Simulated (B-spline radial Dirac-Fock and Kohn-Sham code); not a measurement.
**Auger decay of the 3p3/2 hole in Ac⁵⁺**

System: the Ac⁵⁺ ion, [Xe] 4f14 5d10 6s2 6p4.

These are calculated numbers from an atomic code on a B-spline grid; the model is independent-particle radiative and Coulomb Auger rates from relativistic LDA hole-state orbitals, with Dirac-Fock energies. Kinetic energies are configuration averages from the vacuum level; the two-hole energies are estimated from single-hole states.

| transition | kinetic energy (eV) | width (meV) | share (%) |
| --- | --- | --- | --- |
| M3-M4N6 | 128.6 | 203 | 2.0 |
| M3-M4N7 | 135.8 | 292 | 2.9 |
| M3-M5N6 | 277.1 | 2620 | 25.9 |
| M3-M5N7 | 287.7 | 3190 | 31.5 |
| M3-M5O1 | 334.6 | 279 | 2.8 |
| M3-M5O2 | 396.0 | 288 | 2.8 |
| M3-M5O3 | – | 318 | 3.1 |
| M3-N3N5 | 2251.3 | 247 | 2.4 |
| M3-N3N7 | 2586.0 | 210 | 2.1 |
| M3-N6N7 | 3197.6 | 213 | 2.1 |

A dash stands for an energy that rests on an unreliable hole state.

Coster-Kronig rates are the weakest part of this model and often come out 1.5 to 2.5 times too large. The listed channels hold 78 % of the non-radiative rate. Summed by principal shells, of 10.1 eV in all: MMN 62.3 %, MNN 17.8 %, MMO 13.9 %, MNO 3.7 %, MMP 1.7 %, MNP 0.3 %.
